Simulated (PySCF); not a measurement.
**Core-level binding energies of (EtZn-mu-OH)2**

Compound: (EtZn-mu-OH)2, C4H12O2Zn2 (singlet state).
Z-matrix (Å and degrees, PBE0-D3(BJ)/def2-SVP geometry), rows numbered from 1:
```
Zn
C   1  1.9651
C   2  1.5276  1  114.73
O   1  1.9424  2  140.79  3    95.44
Zn  4  1.9456  1  100.38  2   177.25
C   5  1.9651  4  139.77  1  -177.13
C   6  1.5273  5  114.91  4   -78.65
O   5  1.9429  4   79.59  1     2.81
H   2  1.1040  1  108.54  3  -123.48
H   2  1.1045  1  107.96  3   122.75
H   3  1.1026  2  112.12  1   -60.12
H   3  1.1049  2  112.44  1   179.73
H   3  1.1027  2  112.03  1    59.67
H   4  0.9579  1  129.65  2     4.70
H   6  1.1042  5  108.38  4   157.99
H   6  1.1046  5  108.05  4    44.34
H   7  1.1026  6  112.13  5    59.11
H   7  1.1049  6  112.46  5   179.33
H   7  1.1028  6  112.08  5   -60.64
H   8  0.9579  1  129.87  2    -4.10
```

Level of theory: PySCF 2.14.0, delta-SCF UKS SCAN, pcX-2 on the ionised atom (unc-x2c-TZVPall on a metal), pcseg-1 elsewhere, spin-free X2C. Binding energies are ΔSCF values: E(core-ionised, relaxed orbitals) − E(ground state) at a fixed geometry, referred to the vacuum level.

**Question.** What binding energy does each computed site have?

**Answer.** 
```
atom(s)                     environment  level  binding energy (eV)  above the level's lowest (eV)  count
  O4/O8     oxygen bonded to 2 Zn and H   O 1s               537.41                           0.00      2
  C3/C7      carbon bonded to C and 3 H   C 1s               290.20                          +0.89      2
  C2/C6  carbon bonded to C, Zn and 2 H   C 1s               289.31                           0.00      2
```

The listed C 1s values span 0.89 eV, from C2/C6 (bonded to C, 2 H and Zn) to C3/C7 (bonded to C and 3 H).

**Question.** Which photon wavelength matches the C 1s of C2/C6 threshold?

**Answer.** λ = hc/E = 12398.42 eV Å / 289.31 eV = 42.855 Å.

One atom of each set of topologically equivalent atoms was ionised and stands for the set; in this conformer not all members are related by symmetry, and their own values weren't computed. Not every level is listed. No level of zinc is listed. Geometry: PBE0-D3(BJ)/def2-SVP; no solvent, vibrations or thermal averaging. Metal 2p energies of this one-determinant scheme are less reliable than its 1s energies.

Hardware: an AMD EPYC 7R43 with 2 threads, shared host. Cost: 51 s wall, 2.3 min CPU, 1.1 GiB resident at most.
